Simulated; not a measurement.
`BB(C)F` + `FB[O][InH2]` → `BB(F)BF` + `C[O][InH2]`  (redistribution)

Gas-phase electronic energies from the program, PBE0-D4/def2-TZVP geometries. CCSD(T)/CBS is the MP2 limit (def2-TZVPP, def2-QZVPP) plus CCSD(T) − MP2 in def2-TZVPP, frozen cores. Functionals use def2-TZVPP. B3LYP here is the variant with VWN-RPA as its local correlation; programs differ in this. HSE06 is defined as in plane-wave codes. Elements past krypton have def2 core potentials. For In outer-core shells are correlated without core-valence functions, which leaves a few kJ/mol of doubt a bond. Each species was taken in one conformer, which may not be the lowest.

```
           level  ΔE (kcal/mol)  difference from CCSD(T)/CBS
     LDA (SPW92)           77.7                         -1.2
          PBE-D4           74.2                         -4.7
       r2SCAN-D4           79.2                          0.3
          B97M-V           79.0                          0.1
        B3LYP-D4           76.2                         -2.7
      r2SCANh-D4           79.8                          0.9
        HSE06-D4           76.7                         -2.2
         ωB97X-V           76.9                         -2.0
          B2PLYP           78.1                         -0.8
            BLYP           73.4                         -5.5
         LC-ωPBE           77.7                         -1.2
CCSD(T)/def2-SVP           81.4                          2.5
   HF/def2-TZVPP           78.3                         -0.6
   HF/def2-QZVPP           78.4                         -0.5
    HF/CBS(def2)           78.4                         -0.5
   MP2/CBS(def2)           81.7                          2.8
     CCSD(T)/CBS           78.9                            0
```

Largest T1 diagnostic among the species: 0.017.

From PBE to PBE0 (25 % exact exchange), in def2-TZVPP and without D4, ΔE moves by +2.6 kcal/mol. Leaving LDA and LC-ωPBE aside and taking each functional with its dispersion term where it has one, the values, not all of them listed here, spread over 7.5 kcal/mol, from revPBE-D4 to r2SCAN0-D4. LDA lies +3.7 kcal/mol from PBE without D4.

CCSD(T)/CBS has its own doubt, a few kJ/mol and more with outer-core shells, so smaller differences from it don't rank the levels.

Wall times of runs on species here (7 to 9 atoms): revPBE-D4/def2-TZVPP single point (4 runs), 1.1 to 3.7 s each; PBE0-D4/def2-TZVPP single point (4 runs), 1.4 to 5 s each; r2SCAN0-D4/def2-TZVPP single point (4 runs), 2.4 to 8.5 s each; r2SCANh-D4/def2-TZVPP single point (4 runs), 2.5 to 9 s each; MP2/def2-QZVPP single point (4 runs), 7.5 to 26 s each; PBE0-D4/def2-TZVP vibrational analysis (4 runs), 48 s to 3.1 min each. They ran on 2 to 4 threads of various AMD EPYC and Arm Neoverse processors. The hosts were shared, so the times are rough. The program was a development build.
